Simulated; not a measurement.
The numbers below are computed, except where a source is named.
Q: Ts I, 117 electrons, occupied as [Rn] 5f14 6d10 7s2 7p5 (a chosen configuration; the ground configuration is not known). Code: a radial shooting solver on a logarithmic mesh with Libxc functionals. Model: scalar-relativistic Kohn-Sham, PBE, spin-unpolarised, spherical densities, finite nucleus; Fermi nuclear charge, rms radius 6.13 fm (estimated from 0.836 A^(1/3) + 0.57 fm). Some entries of the table are withheld. Estimate them.

orbital  occ.  eigenvalue (hartree)  <r^2> (bohr^2)  <1/r> (bohr^-1)
1s          2             -7984.772       0.0001193            211.7
2s          2             -1663.793        0.001723            49.91
2p          6             -1206.182        0.001900            33.37
3s          2             -451.2066         0.01134            17.51
3p          6             -329.9234         0.01422            13.09
3d         10             -263.1979         0.01228            11.66
4s          2             -132.2387         0.05058            7.609
4p          6             -93.08561         0.06628            5.985
4d         10                   (1)         0.07172            5.322
4f         14             -45.15413         0.06408            4.944
5s          2             -36.19949          0.1918            3.621
5p          6             -23.01603          0.2641            2.891
5d         10             -13.62229          0.3345            2.477
6s          2              -7.57299          0.7506            1.695
5f         14              -5.15176          0.4506            2.067
6p          6              -3.78855           1.171            1.297
6d         10              -1.14623             (2)           0.9617
7s          2              -0.90310           3.911           0.6937
7p          5              -0.22637           9.317           0.4421

A: 
(1) 4d eigenvalue (hartree): -67.75895
(2) 6d <r^2> (bohr^2): 2.065

Cost: the run behind this took 0.26 s of wall time on one thread of Arm Neoverse N1. The host was shared with other jobs.
